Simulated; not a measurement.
Reaction (substitution at a C–Si bond): `O[SiH2]C[SiH2]Cl` + `[SiH3]S` → `[SiH3]SC[SiH2]Cl` + silanol

Computed with an electronic-structure code on PBE0-D4/def2-TZVP structures; ΔE is electronic, products minus reactants. CCSD(T)/CBS adds triple-zeta CCSD(T) − MP2 to the extrapolated MP2 energy (def2 sets, frozen cores). Functionals use def2-TZVPP. Each species was taken in one conformer, which may not be the lowest.

```csv
level,ΔE (kJ/mol)
r2SCAN-D4,78.4
ωB97M-V,76.7
```

Q: What does CCSD(T)/CBS give? (Best estimate.)

A: Computed: +74.2 kJ/mol. The listed levels differ from it by 4.2, 2.5 kJ/mol.

Largest T1 diagnostic among the species: 0.011.

The D4 term adds −7.4 kJ/mol with B3LYP and −4.1 kJ/mol with PBE0; it sums over pairs of atoms, weighted by their polarisabilities, and B3LYP, whose exchange is more repulsive, gets the larger term. In def2-TZVPP, CCSD(T) changes the Hartree–Fock value by −3.7 kJ/mol (the triples alone add −2.2 kJ/mol) and MP2 changes it by −5.1 kJ/mol. From PBE to PBE0 (25 % exact exchange), in def2-TZVPP and without D4, ΔE moves by +3.4 kJ/mol.

CCSD(T)/CBS has its own doubt, a few kJ/mol and more with outer-core shells, so smaller differences from it don't rank the levels.

B3LYP here is the variant with VWN-RPA as its local correlation; programs differ in this.

Wall-clock times of runs on species here (6 to 12 atoms): PBE0-D4/def2-TZVPP single point (4 runs), 1 to 6 s each; CCSD(T)/def2-TZVPP single point (4 runs), 5.5 s to 4.1 min each. They ran on 2 to 4 threads of Arm Neoverse V2 or Intel Xeon Platinum 8375C (where recorded). Some hosts were shared, and the program was a development build.
